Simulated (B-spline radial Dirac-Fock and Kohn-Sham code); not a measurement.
Two-hole binding energies of Rf

System: neutral rutherfordium, [Rn] 5f14 6d3 7s1 (an excited configuration).

These are calculated numbers from a B-spline atomic structure program; the model is multi-electron Dirac-Fock with separately optimised hole states, Breit and Lamb-shift corrections added in first order. U is the two-hole binding energy less the two single-hole energies, the effective repulsion of the holes after relaxation. Each two-hole energy is an average over J within one jj subconfiguration.

```
          holes  E(a) (eV)  E(b) (eV)  E(ab) (eV)  U (eV)
   1s⁻¹ 2p3/2⁻¹   156803.0    22874.7    180198.5   520.8
   2s⁻¹ 2p1/2⁻¹    30980.2    29976.0     61350.2   393.9
        2p3/2⁻²    22874.7    22874.7     46109.0   359.5
2p1/2⁻¹ 3p3/2⁻¹    29976.0     6034.4           ?       ?
   2s⁻¹ 3d5/2⁻¹    30980.2     5019.1     36148.2   148.8
   2p3/2⁻¹ 3s⁻¹    22874.7     8195.4     31222.0   151.8
2p3/2⁻¹ 3d5/2⁻¹    22874.7     5019.1     28039.5   145.6
        3p1/2⁻²     7734.5     7734.5     15596.0   126.9
        3p3/2⁻²     6034.4     6034.4     12163.8    94.9
        4d3/2⁻²     1245.6     1245.6      2529.9    38.6
        4d5/2⁻²     1163.7     1163.7      2364.8    37.4
4f5/2⁻¹ 4f7/2⁻¹      718.6      696.0      1456.5    41.8
        5p3/2⁻²      332.4      332.4       683.8    19.0
        5d5/2⁻²      177.1      177.1       371.8    17.7
```

Task: Give the missing two-hole energy and U.

Result: E(ab) = 36159.9 eV and U = 149.4 eV.
